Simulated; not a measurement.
CH₅ISi₂ (`I[SiH]1C[SiH2]1`). The species carries charge 0 and has multiplicity 1. I: def2 effective core potential. The geometry is a stationary point of PBE0-D4/def2-TZVP.

```xyz
9

I     3.129   -0.515    0.065
Si    0.760   -0.682    0.590
C    -0.435   -0.366   -0.834
Si   -0.630    1.070    0.405
H     0.495   -1.873    1.428
H    -1.264   -1.063   -0.941
H    -0.008   -0.107   -1.801
H    -0.136    2.387   -0.056
H    -1.911    1.149    1.145
```

(1) What is the dipole moment at ωB97M-V/def2-TZVPP? (Estimate.)

(2) And with PBE, r2SCAN, B3LYP? (Estimate.)

(3) Give the Mulliken charges with ωB97M-V, PBE, B3LYP in def2-TZVPP. (Best estimate.)

Results:

(1) Computed: 1.41 D, with components (-1.40, 0.07, -0.16) D in this frame, pointing from negative to positive charge.

(2) Computed: PBE 1.30 D, r2SCAN 1.39 D, B3LYP 1.36 D.

(3) The program gave:
| atom | ωB97M-V | PBE | B3LYP |
| --- | --- | --- | --- |
| I1 | -0.12 | -0.12 | -0.14 |
| Si2 | 0.16 | 0.17 | 0.22 |
| C3 | -0.41 | -0.28 | -0.35 |
| Si4 | 0.12 | 0.13 | 0.19 |
| H5 | 0.00 | -0.04 | -0.05 |
| H6 | 0.13 | 0.11 | 0.11 |
| H7 | 0.13 | 0.11 | 0.12 |
| H8 | 0.00 | -0.03 | -0.04 |
| H9 | -0.01 | -0.04 | -0.05 |

B3LYP here is the variant with VWN-RPA as its local correlation; programs differ in this.

Wall times of runs on this molecule (9 atoms): PBE0-D4/def2-TZVPP single point, 3.4 s; B97M-V/def2-TZVPP single point, 10 s; wB97M-V/def2-TZVPP single point, 13 s; PBE0-D4/def2-TZVP relaxation, 31 s; PBE0-D4/def2-TZVP vibrational analysis, 1.9 min. They ran on 4 threads of Arm Neoverse V2. The hosts were shared, so the times are rough. The program was a development build.
